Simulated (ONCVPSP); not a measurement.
## PBEsol ONCV dataset for promethium, scalar-relativistic all-electron reference.

Input for ONCVPSP 4.0.1:

```
# ATOM AND REFERENCE CONFIGURATION
# atsym  z   nc   nv     iexc    psfile
  Pm 61.00   10    3  -116133      upf
#
#   n    l    f
    1    0    2.00
    2    0    2.00
    2    1    6.00
    3    0    2.00
    3    1    6.00
    3    2   10.00
    4    0    2.00
    4    1    6.00
    4    2   10.00
    5    0    2.00
    4    3    5.00
    5    1    6.00
    6    0    2.00
#
# PSEUDOPOTENTIAL AND OPTIMIZATION
# lmax
    3
#
#   l,   rc,      ep,       ncon, nbas, qcut
    0    4.00    0.00    4    9    1.50
    1    2.20    0.00    5    9    6.10
    2    4.30    0.08    4    8    2.10
    3    1.50    0.00    4    9   10.40
#
# LOCAL POTENTIAL
# lloc, lpopt,  rc(5),   dvloc0
    4    3    1.40    6.00
#
# VANDERBILT-KLEINMAN-BYLANDER PROJECTORs
# l, nproj, debl
    0    2    0.50
    1    2    2.80
    2    3    3.20
    3    2    3.20
#
# MODEL CORE CHARGE
# icmod, fcfact, rcfact
    2    0.70    0.65
#
# LOG DERIVATIVE ANALYSIS
# epsh1, epsh2, depsh
   -2.00    5.00    0.02
#
# OUTPUT GRID
# rlmax, drl
    6.00    0.01
#
# TEST CONFIGURATIONS
# ncnf
    4
# nvcnf
#   n    l    f
    3
    4    3    5.00
    5    1    6.00
    6    0    1.00
#
    3
    4    3    5.00
    5    1    6.00
    6    0    0.00
#
    3
    4    3    4.00
    5    1    6.00
    6    0    0.00
#
    4
    4    3    4.00
    5    1    6.00
    6    0    2.00
    5    2    1.00
#
```

Command:

```bash
oncvpsp.x < Pm.dat > Pm.out
```

The program printed (shortened: citation, most of the input echo, consistency checks and plot data are left out):

```
ONCVPSP  (Optimized Norm-Conservinng Vanderbilt PSeudopotential)
scalar-relativistic version 4.0.1

#   n    l    f        energy (Ha)
    1    0    2.00    -1.6538993E+03
    2    0    2.00    -2.6891398E+02
    2    1    6.00    -2.4017274E+02
    3    0    2.00    -5.8632833E+01
    3    1    6.00    -4.9609651E+01
    3    2   10.00    -3.7238024E+01
    4    0    2.00    -1.1649388E+01
    4    1    6.00    -8.6881972E+00
    4    2   10.00    -4.5073485E+00
    5    0    2.00    -1.5398215E+00
    4    3    5.00    -8.0468172E-02
    5    1    6.00    -8.3360163E-01
    6    0    2.00    -1.3085151E-01

Reference configufation results
  iterations    33
  all-electron total energy (Ha)   -1.00169700D+04

Begin loop to  construct optimized pseudo wave functions
and semi-local pseudopoentials for all angular momenta

   Wellstate for l =  0  n =  7
     eigenvalue =   0.3691
     asymptotic potential =   0.8691
     half-point radius =  6.4346

Calculating optimized projector #   1

 for l=   0

    Fraction of norm inside rc  0.456178
    Optimizing pswf for qcut=   1.50 a_B^-1,  ecut=   1.13 Ha
    Residual kinetic energy error=  1.47D-03 Ha

    Energy error per electron        Cutoff
         Ha          eV             Ha
         0.01000     0.27211        0.56
         0.00100     0.02721        1.52
         0.00010     0.00272       10.98
         0.00001     0.00027       14.86

Calculating optimized projector #   2

 for l=   0

    Fraction of norm inside rc  0.325280
    Optimizing pswf for qcut=   1.50 a_B^-1,  ecut=   1.13 Ha
    Residual kinetic energy error=  4.12D-02 Ha

    Energy error per electron        Cutoff
         Ha          eV             Ha
         0.01000     0.27211        1.69
         0.00100     0.02721        3.80
         0.00010     0.00272       12.56
         0.00001     0.00027       17.26

   Wellstate for l =  1  n =  7
     eigenvalue =   1.9664
     asymptotic potential =   2.4664
     half-point radius =  3.7290

Calculating optimized projector #   1

 for l=   1

    Fraction of norm inside rc  0.820573
    Optimizing pswf for qcut=   6.10 a_B^-1,  ecut=  18.59 Ha
    Residual kinetic energy error=  1.44D-05 Ha

    Energy error per electron        Cutoff
         Ha          eV             Ha
         0.01000     0.27211        8.49
         0.00100     0.02721       13.31
         0.00010     0.00272       16.21
         0.00001     0.00027       21.96

Calculating optimized projector #   2

 for l=   1

    Fraction of norm inside rc  0.162466
    Optimizing pswf for qcut=   6.10 a_B^-1,  ecut=  18.59 Ha
    Residual kinetic energy error=  8.88D-05 Ha

    Energy error per electron        Cutoff
         Ha          eV             Ha
         0.01000     0.27211       10.13
         0.00100     0.02721       15.24
         0.00010     0.00272       18.82
         0.00001     0.00027       40.81

WARNING wellstate: localized bound state found for n= 5 l= 2
WARNING this state with energy -0.06686518
WARNING will be used for the first projector

   Wellstate for l =  2  n = 10
     eigenvalue =   3.1331
     asymptotic potential =   3.6331
     half-point radius =  6.9527

   Wellstate for l =  2  n = 13
     eigenvalue =   6.3331
     asymptotic potential =   6.8331
     half-point radius =  7.0804

Calculating optimized projector #   1

 for l=   2

    Fraction of norm inside rc  0.774963
    Optimizing pswf for qcut=   2.10 a_B^-1,  ecut=   2.20 Ha
    Residual kinetic energy error=  1.19D-02 Ha

    Energy error per electron        Cutoff
         Ha          eV             Ha
         0.01000     0.27211        2.53
         0.00100     0.02721       10.39
         0.00010     0.00272       13.36
         0.00001     0.00027       16.92

Calculating optimized projector #   2

 for l=   2

    Fraction of norm inside rc  0.219392
    Optimizing pswf for qcut=   2.10 a_B^-1,  ecut=   2.20 Ha
    Residual kinetic energy error=  8.02D-01 Ha

    Energy error per electron        Cutoff
         Ha          eV             Ha
         0.01000     0.27211        5.80
         0.00100     0.02721        9.31
         0.00010     0.00272       15.60
         0.00001     0.00027       17.57

Calculating optimized projector #   3

 for l=   2

    Fraction of norm inside rc  0.149409
    Optimizing pswf for qcut=   2.10 a_B^-1,  ecut=   2.20 Ha
    Residual kinetic energy error=  1.54D+00 Ha

    Energy error per electron        Cutoff
         Ha          eV             Ha
         0.01000     0.27211       11.56
         0.00100     0.02721       19.51
         0.00010     0.00272       23.19
         0.00001     0.00027       28.13

   Wellstate for l =  3  n =  6
     eigenvalue =   3.1195
     asymptotic potential =   3.6195
     half-point radius =  2.9867

Calculating optimized projector #   1

 for l=   3

    Fraction of norm inside rc  0.816068
    Optimizing pswf for qcut=  10.39 a_B^-1,  ecut=  53.98 Ha
    Residual kinetic energy error=  2.28D-04 Ha

    Energy error per electron        Cutoff
         Ha          eV             Ha
         0.01000     0.27211       43.82
         0.00100     0.02721       49.59
         0.00010     0.00272      100.59

Calculating optimized projector #   2

 for l=   3

    Fraction of norm inside rc  0.142443
    Optimizing pswf for qcut=  10.39 a_B^-1,  ecut=  53.98 Ha
    Residual kinetic energy error=  1.25D-03 Ha

    Energy error per electron        Cutoff
         Ha          eV             Ha
         0.01000     0.27211       47.05
         0.00100     0.02721       55.05
         0.00010     0.00272      171.72
         0.00001     0.00027      199.03

Construct Vanderbilt / Kleinmman-Bylander projectors

B matrix Hermiticity error, ll=   0
   1   2    1.7443E-05

  Orthonormal projector coefficients  2.9780E+00  4.9554E-01

B matrix Hermiticity error, ll=   1
   1   2   -2.8251E-04

  Orthonormal projector coefficients  2.6886E+00  7.5679E-01

B matrix Hermiticity error, ll=   2
   1   2    1.1841E-04
   1   3   -1.4260E-04
   2   3    7.8225E-05

  Orthonormal projector coefficients  4.3786E+00  1.6960E+00 -6.9042E-01

B matrix Hermiticity error, ll=   3
   1   2   -4.9360E-04

  Orthonormal projector coefficients -1.8660E+01 -6.5806E+00

Model core correction analysis
  based on d2Exc/dn_idn_j

d2excae - all-electron derivatives

   -1.741793D-02   -1.030784D-02   -1.770495D-03
   -1.030757D-02   -2.205622D-02   -2.786073D-03
   -1.770021D-03   -2.785536D-03   -2.635487D-02

d2excps - pseudofunction derivatives with no core correction

   -4.829075D-02   -1.746727D-02   -1.748259D-03
   -1.746762D-02   -2.632863D-02   -3.580248D-03
   -1.747828D-03   -3.579976D-03   -2.581720D-02

rms 2nd derivative error    1.093140E-02

amplitude prefactor, scale prefactor
    6.7137    1.2993

d2excps - pseudofunction derivatives with core correction

   -2.802009D-02   -1.294882D-02   -1.607855D-03
   -1.294852D-02   -2.346281D-02   -3.525966D-03
   -1.607395D-03   -3.525691D-03   -2.581719D-02

rms 2nd derivative error    3.797233E-03

Pseudoatom total energy  -48.596288

Diagnostic tests using Vanderbilt-Kleinman-Bylander pseudopotentials
  1 or more projectors used as specified by nproj input data

   l    rcore       rmatch      e in        delta e   norm test  slope test

   0   4.0106794   4.1324523  -0.1308515  -0.0000002   0.9999722   0.9999750
   0   4.0106794   4.1324523   0.3691485   0.0000001   1.0000574   1.0000574

   1   2.2050573   2.2720076  -0.8336016  -0.0000016   1.0000742   1.0000814
   1   2.2050573   2.2720076   1.9663984   0.0000394   1.0001937   1.0001937

   2   4.3091709   4.4400066  -0.0668652  -0.0000006   1.0000118   1.0000067
run_diag: lschvkbbe ERROR   2   6   2  60  3.13313482E+00  3.49644830E+00
   2   4.3091709   4.4400066   3.1331348   0.3633135   0.1395765   0.7815587
run_diag: lschvkbbe ERROR   3   7   2  60  6.33313482E+00  6.70549921E+00
   2   4.3091709   4.4400066   6.3331348   0.3723644   0.0238186   0.0125730

   3   1.5036581   1.5493125  -0.0804682   0.0000033   1.0002149   1.0002016
   3   1.5036581   1.5493125   3.1195318   0.0001222   1.0001996   1.0001996

 Testing for bound ghosts
   n   l    E NL Schr. Eq   E Basis Diag.   E Cutoff

   1   0       -0.130852       -0.130575     21.59

   2   1       -0.833603       -0.833583     81.42

   3   2       -0.066866       -0.066731     23.88

   4   3       -0.080465       -0.077641    218.38

 Testing for highly-localized positive-energy ghosts
       l    <radius>/rc     E Basis Diag.   E Cutoff

       2        0.572386        5.832899     23.88  WARNING - GHOST(+)

Test configuration 0

   n   l     f        eae           eps        diff
   1   0  2.0000-1653.89925406
   2   0  2.0000 -268.91397785
   2   1  6.0000 -240.17274363
   3   0  2.0000  -58.63283256
   3   1  6.0000  -49.60965053
   3   2 10.0000  -37.23802423
   4   0  2.0000  -11.64938770
   4   1  6.0000   -8.68819718
   4   2 10.0000   -4.50734847
   5   0  2.0000   -1.53982154
   4   3  5.0000   -0.08046817   -0.08046485    3.32D-06
   5   1  6.0000   -0.83360163   -0.83360323   -1.60D-06
   6   0  2.0000   -0.13085151   -0.13085170   -1.81D-07

    Total energies and differences
      AE_ref= -1.00169700D+04  AE_tst= -1.00169700D+04  dif=  0.00D+00
      PS_ref= -4.85962881D+01  PS_tst= -4.85962881D+01  dif=  8.33D-12
      PSP excitation error= -8.33D-12

Test configuration 1

psatom: WARNING lschvkbb convergence error n,l,iter=   1   0  28
ea(ii),et,emin,emax -2.128351E-01 -2.163785E-01 -2.163785E-01 -2.163785E-01
run_config: WARNING for fully non-local PS atom, stg. 1
 WARNING no output for configuration 2

Test configuration 2

psatom: WARNING lschvkbb convergence error n,l,iter=   1   0  16
ea(ii),et,emin,emax -2.134973E-01 -2.218142E-01 -2.218142E-01 -2.218142E-01
run_config: WARNING for fully non-local PS atom, stg. 1
 WARNING no output for configuration 3

Test configuration 3

psatom: WARNING lschvkbb convergence error n,l,iter=   4   3   3
ea(ii),et,emin,emax -8.046485E-02 -8.851134E-02 -8.851134E-02 -8.851134E-02
run_config: WARNING for fully non-local PS atom, stg. 1
 WARNING no output for configuration 4

Test configuration 4

psatom: WARNING lschvkbb convergence error n,l,iter=   4   3  13
ea(ii),et,emin,emax -1.454219E-01 -1.599641E-01 -1.599641E-01 -1.599641E-01
run_config: WARNING for fully non-local PS atom, stg. 1
 WARNING no output for configuration 5
```

The run took about 5 s on one core of a shared server CPU.
